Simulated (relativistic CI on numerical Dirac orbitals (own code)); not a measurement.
# Electric-dipole lines of Bk³⁶⁺

Computed by Dirac-Coulomb-Breit CI, orbitals from a KLI potential per configuration, model QED (radiative potential, 1s self-energy scaled to tabulated hydrogen-like ionisation energies), unscaled Slater integrals (own radial code, finite nucleus).

Configurations in the expansion (outside the closed core [Kr]): 4d10 4f14 5s, 4d10 4f14 5p, 4d10 4f14 5d, 4d10 4f13 5s2, 4d10 4f14 5f, 4d10 4f13 5s 5p, 4d10 4f14 5g, 4d10 4f13 5s 5d, 4d10 4f14 6s, 4d9 4f14 5s2, 4d10 4f14 6p, 4d10 4f13 5s 5f, 4d10 4f14 6d, 4d10 4f13 5s 6s, 4d9 4f14 5s 5p, 4d10 4f14 6f, 4d10 4f14 7s, 4d10 4f13 5s 6p. Double excitations out of closed p, d and f shells are left out; levels of such configurations are missing from the list, as are those of other unlisted configurations, and high levels can miss mixing partners.

```csv
λ vac (nm),Lower,Upper,A (s⁻¹),E lower (eV),E upper (eV)
2.7924,4d10 4f13 5s2 2F°_5/2 [5],4d9 4f14 5s2 2D_3/2 [79],5.21e+12,230.227,674.226
3.0909,4d10 4f13 5s2 2F°_7/2 [4],4d9 4f14 5s2 2D_5/2 [75],3.92e+12,214.317,615.447
3.0949,4d10 4f13 5s 5p 2G_7/2 [7],4d9 4f14 5s 5p 2F°_5/2 [89],3.45e+12,289.648,690.261
3.0972,4d10 4f13 5s 5p 4D_7/2 [6],4d9 4f14 5s 5p 4P°_5/2 [80],3.86e+12,283.713,684.019
3.0988,4d10 4f13 5s 5p 2G_9/2 [8],4d9 4f14 5s 5p 2F°_7/2 [88],3.52e+12,289.708,689.818
3.1003,4d10 4f13 5s 5p 4G_11/2 [16],4d9 4f14 5s 5p 4F°_9/2 [150],2.92e+12,389.489,789.399
5.2579,4d10 4f13 5s 5p 4D_7/2 [6],4d10 4f13 5s 5d 4F°_7/2 [37],9.58e+11,283.713,519.520
5.2822,4d10 4f13 5s 5p 4D_7/2 [6],4d10 4f13 5s 5d 2H°_9/2 [35],8.07e+11,283.713,518.433
5.3075,4d10 4f13 5s 5p 4G_5/2 [10],4d10 4f13 5s 5d 4H°_7/2 [42],1.11e+12,299.858,533.458
5.3180,4d10 4f13 5s 5p 2G_7/2 [7],4d10 4f13 5s 5d 2G°_7/2 [41],7.61e+11,289.648,522.790
5.3283,4d10 4f13 5s 5p 2G_7/2 [7],4d10 4f13 5s 5d 4G°_9/2 [40],6.64e+11,289.648,522.337
5.3297,4d10 4f13 5s 5p 2G_9/2 [8],4d10 4f13 5s 5d 4G°_9/2 [40],6.44e+11,289.708,522.337
5.3785,4d10 4f13 5s 5p 2G_7/2 [12],4d10 4f13 5s 5d 2H°_9/2 [47],1.33e+12,305.849,536.368
5.3824,4d10 4f13 5s 5p 2G_9/2 [8],4d10 4f13 5s 5d 4H°_11/2 [38],1.37e+12,289.708,520.058
6.4771,4d10 4f13 5s2 2F°_7/2 [4],4d10 4f13 5s 5p 2F_7/2 [24],1.14e+12,214.317,405.737
6.4803,4d10 4f13 5s2 2F°_5/2 [5],4d10 4f13 5s 5p 2F_5/2 [31],1.14e+12,230.227,421.553
6.5511,4d10 4f13 5s2 2F°_5/2 [5],4d10 4f13 5s 5p 2G_7/2 [30],1.07e+12,230.227,419.485
6.5648,4d10 4f13 5s2 2F°_7/2 [4],4d10 4f13 5s 5p 2G_9/2 [22],1.04e+12,214.317,403.180
6.5859,4d10 4f13 5s2 2F°_7/2 [4],4d10 4f13 5s 5p 2D_5/2 [21],9.89e+11,214.317,402.575
6.6012,4d10 4f13 5s2 2F°_5/2 [5],4d10 4f13 5s 5p 2D_3/2 [29],1.00e+12,230.227,418.048
6.7237,4d10 4f14 5s 2S_1/2 [1],4d10 4f14 5p 2P°_3/2 [3],6.95e+11,0.000,184.399
7.2919,4d10 4f13 5s 5d 2H°_9/2 [35],4d10 4f13 5s 5f 2I_11/2 [84],7.82e+11,518.433,688.463
7.3491,4d10 4f13 5s 5d 4H°_11/2 [38],4d10 4f13 5s 5f 4I_13/2 [85],7.87e+11,520.058,688.765
7.9665,4d10 4f13 5s 5d 4H°_13/2 [48],4d10 4f13 5s 5f 4I_15/2 [96],7.00e+11,536.402,692.034
8.0446,4d10 4f14 5d 2D_5/2 [15],4d10 4f14 5f 2F°_7/2 [33],6.91e+11,326.211,480.331
8.4287,4d10 4f13 5s 5p 4F_9/2 [20],4d10 4f13 5s 5d 4G°_11/2 [53],4.10e+11,392.664,539.760
8.4393,4d10 4f13 5s 5p 4G_11/2 [16],4d10 4f13 5s 5d 4H°_13/2 [48],5.13e+11,389.489,536.402
8.4455,4d10 4f13 5s 5p 2G_9/2 [26],4d10 4f13 5s 5d 2H°_11/2 [65],5.03e+11,407.045,553.850
8.7429,4d10 4f14 5p 2P°_3/2 [3],4d10 4f14 5d 2D_5/2 [15],4.67e+11,184.399,326.211
8.8889,4d10 4f13 5s 5p 2G_9/2 [22],4d10 4f13 5s 5d 2H°_11/2 [57],3.96e+11,403.180,542.662
```

Terms are leading LS components. Brackets give the number of a level in order of energy, since labels repeat. The list gives strong lines, with weight on those to low levels, without lines whose two gauges differ by over a factor of 2.5. Levels whose partners in the same complex of configurations lie outside the list can be far off, and so can their lines. Rates are taken at the computed energies, electric ones in the length gauge.

At this charge energies of transitions that change n are usually good to better than 1 %, and those within a shell (Δn = 0) to a few per cent.

LS names give the leading component of a level, which can be under half, so a name can repeat, a term be missing and a line seem to break the LS rules.

Timing: the calculation behind this took 0.93 s (wall time) on one thread of Intel Xeon 6975P-C (Granite Rapids). The host was shared, so the time is rough.
